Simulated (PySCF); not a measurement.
I₃Si, charge +1, singlet, at a GFN2-xTB geometry (a state made from the parent by changing its charge) (core potentials on I). Base run: PBE0/def2-SV(P) (PySCF).

The PySCF input:
```python
from pyscf import gto, scf, dft

mol = gto.M(
    atom='''
I    -1.995948   -1.358900    0.001896
Si    0.000000    0.000000   -0.000000
I     2.173791   -1.047706   -0.085821
I    -0.177843    2.406605    0.083926
''',
    basis='def2-sv(p)',
    ecp={'I': 'def2-sv(p)'},
    charge=1,
    spin=0,
    verbose=5,
)

mf = dft.RKS(mol)
mf.xc = 'pbe0'
mf.kernel()
```

The base run was repeated with changes; each row names its change, and settings that it needs were set with it.

```csv
change,ΔE vs base (mEh),fitting functions,outcome
base,0.000,-,converged
auxbasis = def2-svp-ri,-,-,input refused
auxbasis = default (with mf = mf.density_fit()),-0.010,782,converged
auxbasis = def2-universal-jfit,2961.3,225,converged
"exchange = seminumerical (SGX) (with mf = sgx.sgx_fit(mf, auxbasis='def2-universal-jfit'); with mf.with_df.dfj = True)",-0.374,225,converged
only_dfj = on; auxbasis = def2-universal-jfit,-0.382,225,converged
auxbasis = def2-universal-jkfit,-0.010,782,converged
auxbasis = even-tempered beta=2.0,…,…,converged
auxbasis = autoaux,-0.015,774,converged
auxbasis = even-tempered beta=3.0,…,…,converged
```

Task: Some entries are withheld; supply them.

Result: 
- auxbasis = even-tempered beta=2.0, ΔE vs base (mEh): -0.151
- auxbasis = even-tempered beta=2.0, fitting functions: 840
- auxbasis = even-tempered beta=3.0, ΔE vs base (mEh): -171.2
- auxbasis = even-tempered beta=3.0, fitting functions: 542

A fitting set is made for a task (jfit for Coulomb, jkfit for Coulomb and exchange, ri for correlation) and for a family of orbital bases.

- auxbasis = def2-svp-ri: ended with `pyscf.lib.exceptions.BasisNotFoundError: Basis set not found for I in def2-svp-ri`
